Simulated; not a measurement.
PBE-D3(BJ) against PBE0-D3(BJ) for [ZrFCl2]+, multiplicity 1. Each level is taken at its own relaxed geometries (where no basis is named, def2-TZVP with def2 ECPs; DFT functionals carry a dispersion term only where D3 is named).

The structure compared is the lowest at PBE0-D3(BJ) among those that both levels reach and that pass the checks made (modes over 15 cm⁻¹, clear bonding, no singlet with degenerate open orbitals and, where defined, T1 under 0.022 for singlets or 0.03 for open shells and <S²> within 0.1 of the pure value). Its geometry at PBE0-D3(BJ):

```xyz
4

Zr    -0.0832    -0.4595     0.1282
F     -0.9860     0.3286     1.5195
Cl    -1.0024     0.1975    -1.8211
Cl     2.0715     0.1975     0.1735
```
Charge +1, spin multiplicity 1.

```json
[
 {"quantity": "C2v saddle (trigonal planar; mode on F/Zr atoms) above the Cs minimum (kcal/mol)", "PBE-D3(BJ)": "4.6", "PBE0-D3(BJ)": "3.4", "PBE-D3(BJ) − PBE0-D3(BJ)": "+1.1"},
 {"quantity": "mean Cl–Zr bond (Å)", "PBE-D3(BJ)": "2.267", "PBE0-D3(BJ)": "2.253", "PBE-D3(BJ) − PBE0-D3(BJ)": "+0.014"},
 {"quantity": "mean F–Zr bond (Å)", "PBE-D3(BJ)": "1.853", "PBE0-D3(BJ)": "1.836", "PBE-D3(BJ) − PBE0-D3(BJ)": "+0.017"},
 {"quantity": "highest mode (cm⁻¹)", "PBE-D3(BJ)": "725", "PBE0-D3(BJ)": "755", "PBE-D3(BJ) − PBE0-D3(BJ)": "-31"},
 {"quantity": "harmonic zero-point energy (kcal/mol)", "PBE-D3(BJ)": "2.90", "PBE0-D3(BJ)": "2.99", "PBE-D3(BJ) − PBE0-D3(BJ)": "-0.09"}
]
```

Energy differences are electronic, without zero-point terms. The ab initio and DFT runs are restricted. Only some starts were tried; other isomers or loose complexes may lie lower. Modes are matched by rank, not by symmetry. 

PBE0-D3(BJ) is itself an approximate functional, so these are differences between two approximations. Differences are taken before rounding.
Like structures have the same bonds, angles within 12° and torsions within 30°; open shells and d-metal species must also agree within 0.045 Å and 12 % in the top mode, and such a diatomic may not be both longer by over 0.015 Å and stiffer by over 3 % at one level, to screen out the grossest mismatches of electronic state.
Bonds are judged by distance (1.2 times the sum of covalent radii, 1.32 for bridging hydrogen, 1.5 where pieces are held stiffly; atoms across a flat four-ring of two O, N, S or halogen bridges, and doubly bridged s-block atoms, are not joined).
